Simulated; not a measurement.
Ionisation ladder of gadolinium, from Gd X to Gd XV. Each ion is in the ground configuration listed by NIST, and IE = E(next ion) - E(this ion). Calculated with a radial shooting solver on a logarithmic mesh with Libxc functionals: Dirac Kohn-Sham, PBE, spin-unpolarised, spherical densities, finite nucleus; open shells fill j = l - 1/2 first; Fermi nuclear charge, rms radius 5.1569 fm.

| species | configuration | E (hartree) | IE, Delta-SCF (eV) | -e(HOMO) (eV) | HOMO | <r> HOMO (bohr) | IE, NIST (eV) | kind | error (eV) |
|---|---|---|---|---|---|---|---|---|---|
| Gd X | [Kr] 4d10 4f5 5s2 5p2 | -11257.3434 | 160.33 | 148.73 | 4f5/2 | 0.723 | 165 | theory | -4.7 |
| Gd XI | [Kr] 4d10 4f5 5s2 5p1 | -11251.4516 | 177.85 | 168.97 | 4f5/2 | 0.713 | 183 | theory | -5.1 |
| Gd XII | [Kr] 4d10 4f5 5s2 | -11244.9156 | 204.36 | 189.76 | 4f5/2 | 0.704 | 213 | theory | -8.6 |
| Gd XIII | [Kr] 4d10 4f4 5s2 | -11237.4055 | 255.43 | 219.21 | 4f5/2 | 0.681 | 246 | theory | +9.4 |
| Gd XIV | [Kr] 4d10 4f5 | -11228.0186 | 245.37 | 234.51 | 4f5/2 | 0.685 | 268 | theory | -22.6 |
| Gd XV | [Kr] 4d10 4f2 5s2 | -11219.0016 | 286.14 | 279.91 | 5s1/2 | 1.10 | 288 | theory | -1.9 |

Reference values: NIST Atomic Spectra Database (exp. = measured, semi-emp. = semi-empirical, theory = theoretical value adopted there). The ionisation energy per charge of the ion left behind rises most, in proportion, at Gd XIII ([Kr] 4d10 4f4 5s2), from 17.030 to 19.649 eV. Spin polarisation and multiplet splitting are left out, so open shells lie too high by an amount that depends on their filling. Where the value falls from one ion to the next, the NIST configurations are not the lowest of this model.

Beside tabulated values, note that spin-unpolarised runs miss the spin-polarisation part of the exchange energy of open shells.

Timing: 7 timed runs behind this took 0.13 to 3.6 s of wall time each (median 0.14 s), on one thread (processor not recorded).
